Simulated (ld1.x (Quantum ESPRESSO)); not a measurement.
## Pseudopotential generation for Ac: ultrasoft, revPBE, scalar-relativistic.

The input file (ld1.x (Quantum ESPRESSO) 7.5):

```
&input
   title='Ac', zed=89., rel=1, dft='REVPBE', iswitch=3,
   config='[Rn] 5f-2 6d1 7s2 7p0',
   nld=4, rlderiv=3.25, eminld=-5.0, emaxld=5.0, deld=0.02
 /
 &inputp
   pseudotype=3, tm=.true., lloc=-1, rcloc=2.00,
   nlcc=.true.,
   which_augfun='PSQ', rmatch_augfun=1.90,
   file_pseudopw='Ac.UPF', file_wfcaegen='ae.wfc', file_wfcncgen='nc.wfc', file_beta='beta', file_chi='chi', file_wfcusgen='us.wfc'
 /
7
6S  1  0   2.00   0.00  2.00  2.25  0.0
7S  2  0   2.00   0.00  2.00  2.25  0.0
6P  2  1   6.00   0.00  2.65  2.85  0.0
7P  3  1   0.00   0.00  2.65  2.85  0.0
6D  3  2   1.00   0.00  2.35  3.00  0.0
6D  3  2   0.00   5.10  2.35  3.00  0.0
5F  4  3  -2.00  -0.20  1.95  2.15  0.0
 &test
   configts(1)='6s2 6p6 6d1 7s2 7p0'
 /
```

Command:

```bash
ld1.x < Ac.in > Ac.out
```

Resulting log (shortened: banner, matrices, multipoles, cross overlaps and the repeated all-electron block are left out):

```
[... start of the log left out ...]
     s(6D/6D) =  1.000000  <r> =   3.5609  <r2> =   15.1824  r(max) =   2.6482
     s(7S/7S) =  1.000000  <r> =   4.3467  <r2> =   21.3309  r(max) =   3.7579
     s(7P/7P) =  1.000000  <r> =   6.4378  <r2> =   47.6235  r(max) =   5.2011

     ------------------------ End of All-electron run ------------------------

     --------------------- Generating US pseudopotential ---------------------

      Generating local potential from pseudized AE potential:
      Matching radius rcloc =   2.0000

      Local pseudo, rcloc= 1.986 Estimated cut-off energy=     6.33 Ry

      Computing core charge for nlcc:

       r > 1.30 : true rho core
       r < 1.30 : rho core = a sin(br)/r    a=  13.28  b=   2.08

      Integrated core pseudo-charge :  10.60
      Wfc-us  6S rcutus= 2.251  Estimated cut-off energy=    10.61 Ry
      Wfc-us  7S rcutus= 2.251  Estimated cut-off energy=    20.29 Ry
      Wfc-us  6P rcutus= 2.819  Estimated cut-off energy=    10.64 Ry
      Wfc-us  7P rcutus= 2.819  Estimated cut-off energy=    18.92 Ry
      Wfc-us  6D rcutus= 2.963  Estimated cut-off energy=    12.78 Ry
      Wfc-us  6D rcutus= 2.963  Estimated cut-off energy=    14.15 Ry
      Wfc-us  5F rcutus= 2.141  Estimated cut-off energy=    33.36 Ry

     Q pseudized with Bessel functions
     Expected ecutrho=     142.6883 due to l1=  3   l2=  3

 %%%%%%%%%%%%%%%%%%%%%%%%%%%%%%%%%%%%%%%%%%%%%%%%%%%%%%%%%%%%%%%%%%%%%%%%%%%%%%
     Error in routine chargeps (1):
     negative rho
 %%%%%%%%%%%%%%%%%%%%%%%%%%%%%%%%%%%%%%%%%%%%%%%%%%%%%%%%%%%%%%%%%%%%%%%%%%%%%%

     stopping ...
```

The run stopped because the spherical valence density built from the smooth waves and the augmentation charge turned negative at some radius.

The run took about 0.18 s on one core of a shared server CPU.
